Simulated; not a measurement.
Basis sets compared for `Cc1csc(-c2sc(-c3sc(-c4sccc4C)cc3C)cc2C)c1`. The state is a singlet with charge 0. Geometry r2SCAN-D4/def2-SVP. The program on 2 threads of AMD EPYC 7R13 on a shared host and a share (18 GiB) of an NVIDIA H100 80GB HBM3; times are rough, and most runs start from earlier orbitals.

```xyz
42

C    -4.8333    0.0673    5.6033
C    -3.7636   -0.7519    4.9452
C    -3.3666   -2.0046    5.3668
S    -2.1169   -2.6654    4.3818
C    -2.0903   -1.2497    3.3514
C    -1.1948   -1.1182    2.2285
S    -1.1852    0.3925    1.3501
C     0.0355   -0.1679    0.2329
C     0.5309    0.6386   -0.8500
S     1.6061   -0.1024   -2.0125
C     1.7686    1.3749   -2.9289
C     2.5834    1.4724   -4.1142
S     2.6814    3.0131   -4.9394
C     3.7349    2.3786   -6.1414
C     4.0016    1.0483   -5.9249
C     3.3547    0.5108   -4.7741
C     3.5027   -0.9192   -4.3493
C     1.0066    2.3748   -2.3357
C     0.3057    1.9826   -1.1713
C    -0.5665    2.9192   -0.3913
C     0.3977   -1.4707    0.5586
C    -0.2793   -2.0187    1.6738
C    -0.0203   -3.4054    2.1802
C    -3.0321   -0.3311    3.7994
H    -4.4341    1.0317    5.9587
H    -5.2673   -0.4576    6.4662
H    -5.6499    0.2949    4.8985
H    -3.7511   -2.5793    6.2101
H     4.0989    3.0220   -6.9423
H     4.6489    0.4541   -6.5744
H     3.9416   -1.0055   -3.3409
H     4.1568   -1.4602   -5.0480
H     2.5322   -1.4428   -4.3218
H     0.9562    3.3889   -2.7405
H    -1.6246    2.6078   -0.4145
H    -0.2698    2.9668    0.6694
H    -0.5067    3.9352   -0.8069
H     1.1537   -2.0254   -0.0030
H    -0.9399   -4.0137    2.1969
H     0.7134   -3.9164    1.5406
H     0.3762   -3.3975    3.2096
H    -3.1953    0.6293    3.3031
```

Single mean-field runs in def2-SVP, def2-TZVP are fitted with def2-universal-jkfit.

Binding counts from free atoms (C triplet, S triplet, H doublet) in the same basis, without a counterpoise term.

```json
{"level": "PBE-D4/def2-SVP", "functions": "442", "energy (Eh)": "-2363.0930", "HOMO (eV)": "-4.32", "LUMO (eV)": "-2.39", "binding per atom (eV)": "5.11", "wall time": "3.2 s"}
{"level": "PBE0-D4/def2-SVP", "functions": "442", "energy (Eh)": "-2363.2898", "HOMO (eV)": "-5.12", "LUMO (eV)": "-1.86", "binding per atom (eV)": "5.00", "wall time": "3 s"}
```

Q: Estimate the rows for PBE-D4/def2-TZVP (with forces), PBE0-D4/def2-TZVP (with forces).

A: 
| level | functions | energy (Eh) | HOMO (eV) | LUMO (eV) | binding per atom (eV) | wall time |
| --- | --- | --- | --- | --- | --- | --- |
| PBE-D4/def2-TZVP (with forces) | 876 | -2364.4663 | -4.36 | -2.48 | 5.05 | 5.5 s |
| PBE0-D4/def2-TZVP (with forces) | 876 | -2364.6499 | -5.10 | -1.90 | 4.94 | 6.5 s |
